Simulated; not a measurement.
PBE against PBE0 for [SnBr3]+, multiplicity 1. Each level is taken at its own relaxed geometries (where no basis is named, def2-TZVP with def2 ECPs; DFT functionals carry a dispersion term only where D3 is named).

The structure compared is the lowest at PBE0 among those that both levels reach and that pass the checks made (modes over 15 cm⁻¹, clear bonding, no singlet with degenerate open orbitals and, where defined, T1 under 0.022 for singlets or 0.03 for open shells and <S²> within 0.1 of the pure value). Its geometry at PBE0:

```xyz
4

Sn     0.0000     0.0001     0.0002
Br    -1.8825    -1.4510    -0.1414
Br    -0.0512     2.1246    -1.0736
Br     1.9337    -0.6738     1.2148
```
Charge +1, spin multiplicity 1.

| quantity | PBE | PBE0 | PBE − PBE0 |
|---|---|---|---|
| mean Br–Sn bond (Å) | 2.410 | 2.381 | +0.029 |
| highest mode (cm⁻¹) | 307 | 326 | -20 |
| harmonic zero-point energy (kcal/mol) | 1.48 | 1.59 | -0.10 |

The ab initio and DFT runs are restricted. Only some starts were tried; other isomers or loose complexes may lie lower. Modes are matched by rank, not by symmetry. 

PBE0 is itself an approximate functional, so these are differences between two approximations. Differences are taken before rounding.
Bonds are judged by distance (1.2 times the sum of covalent radii, 1.32 for bridging hydrogen, 1.5 where pieces are held stiffly; atoms across a flat four-ring of two O, N, S or halogen bridges, and doubly bridged s-block atoms, are not joined).
